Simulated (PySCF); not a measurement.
Species: CH₇B₃.
Bonds: B1–C2, C2–B3, C2–B4. Hydrogens: H5, H6 on B1; H7 on C2; H8, H9 on B3; H10, H11 on B4.

Theory: EOM-IP-CCSD/aug-cc-pVDZ in PySCF, restricted Hartree–Fock reference, 4 core orbitals frozen, non-relativistic, gas phase, PBE0-D3(BJ)/def2-SVP geometry.

Hartree–Fock orbital energies give these Koopmans values (eV): HOMO/HOMO-1 12.20, HOMO-2 13.08, HOMO-3/HOMO-4 13.41, HOMO-5 15.64, HOMO-6 18.55.

Problem. What vertical ionisation energies does EOM-IP-CCSD give?

Solution. 
| leading hole (HF orbital) | Koopmans (eV) | EOM-IP-CCSD (eV) | change (eV) | one-hole share |
| --- | --- | --- | --- | --- |
| HOMO/HOMO-1 | 12.20 | 11.54 | -0.66 | 0.95 |
| HOMO-2 | 13.08 | 12.28 | -0.80 | 0.95 |
| HOMO-3/HOMO-4 | 13.41 | 12.57 | -0.84 | 0.95 |
| HOMO-5 | 15.64 | 14.58 | -1.06 | 0.94 |
| HOMO-6 | 18.55 | 17.09 | -1.46 | 0.92 |

Problem. Does the order of the lines follow the orbital energies?

Solution. Yes, no two lines change places. The corrections run from -1.46 to -0.66 eV, with a mean of -0.96 eV over the 5 lines; no line lies above its Koopmans value.

Problem. At what kinetic energies would He I light (21.22 eV) eject these electrons?

Solution. 9.68 eV (HOMO/HOMO-1), 8.94 eV (HOMO-2), 8.65 eV (HOMO-3/HOMO-4), 6.64 eV (HOMO-5), 4.13 eV (HOMO-6).

Problem. What total energy has the lowest final state, and which wavelength reaches it?

Solution. E(CCSD) + ionisation energy = -116.42493 + 0.42426 = -116.00067 Eh, at the geometry of the initial state. The threshold wavelength is 1239.84 eV nm/11.54 eV = 107.4 nm.

One root was sought for each valence orbital with −ε under 21 eV, eight at most, so deeper holes and satellites are missing; no vibrational structure.

One conformer stands for the species.

The PySCF run behind this (11 atoms in its input) took 3.4 min of wall time on one thread (processor not recorded).
